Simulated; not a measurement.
Values are calculated unless marked as measured or tabulated.
Species: Bh XVI. Configuration: [Rn] 5f6. Level of theory: Dirac Kohn-Sham, LDA (Slater exchange, Perdew-Wang correlation), spin-unpolarised, spherical densities, point nucleus; open shells fill j = l - 1/2 first (a radial shooting solver on a logarithmic mesh with Libxc functionals).

Spin-orbit splittings of the eigenvalues, e(l+1/2) - e(l-1/2), with zeta = 2 splitting/(2l+1) and mean radii in bohr:

shell  occ.  splitting (eV)  zeta (eV)  <r> j=l-1/2  <r> j=l+1/2
2p        6            8410       5607      0.03452      0.04707
3p        6            2013       1342       0.1074       0.1298
3d       10           361.9      144.8       0.1109       0.1171
4p        6           564.6      376.4       0.2443       0.2858
4d       10           95.17      38.07       0.2777       0.2890
4f       14           27.54      7.869       0.2687       0.2740
5p        6           161.0      107.3       0.5019       0.5804
5d       10           24.39      9.755       0.6130       0.6356
5f        6           5.452      1.558       0.7153       0.7270
6p        6           44.97      29.98       0.9918        1.128
6d        0           6.563      2.625        1.250        1.285

The run behind this took 0.28 s of wall time on one thread (processor not recorded).
